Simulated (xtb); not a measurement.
Here is a job for xtb.
```
$ xtb mol.xyz --gfn 2 --uhf 1 --etemp 5000 --json

# file mol.xyz
20

C     -1.38542588    -1.24611741    -1.15825996
C     -1.28164433    -0.78156048     0.23741676
C     -2.06671238     0.50601947     0.47381936
C      0.19691125    -0.64418768     0.66477877
C      0.99828683     0.30993029    -0.22756720
C      2.48991908    -0.02682553    -0.19550963
O      0.77420538     1.63034663     0.22965947
H     -0.80027265    -2.08141567    -1.49289813
H     -2.07632384    -0.79706450    -1.84332604
H     -1.70353196    -1.55905497     0.90184723
H     -3.10700639     0.37285056     0.18530611
H     -2.02943018     0.78485542     1.52377934
H     -1.64076410     1.31922168    -0.10536649
H      0.24804038    -0.27346668     1.68897304
H      0.66252442    -1.62986023     0.62660201
H      0.62825623     0.20941345    -1.26417294
H      3.05285872     0.67585659    -0.80914361
H      2.66086899    -1.02907958    -0.57834581
H      2.86057828     0.03079947     0.82569540
H      1.34255136     2.23061957    -0.26429468
```

### Question
What does this run give for the dipole moment, total energy (a free energy at this electronic temperature), partial charges in atom order?

### Answer

The dipole moment comes out as 1.69 D, the total energy (a free energy at this electronic temperature) is -23.4556 Eh and the partial charges in atom order comes out as C1 -0.13, C2 0.00, C3 -0.11, C4 -0.07, C5 0.12, C6 -0.12, O7 -0.44, H8 0.02, H9 0.03, H10 0.04, H11 0.03, H12 0.04, H13 0.05, H14 0.05, H15 0.04, H16 0.02, H17 0.03, H18 0.04, H19 0.05, H20 0.28.
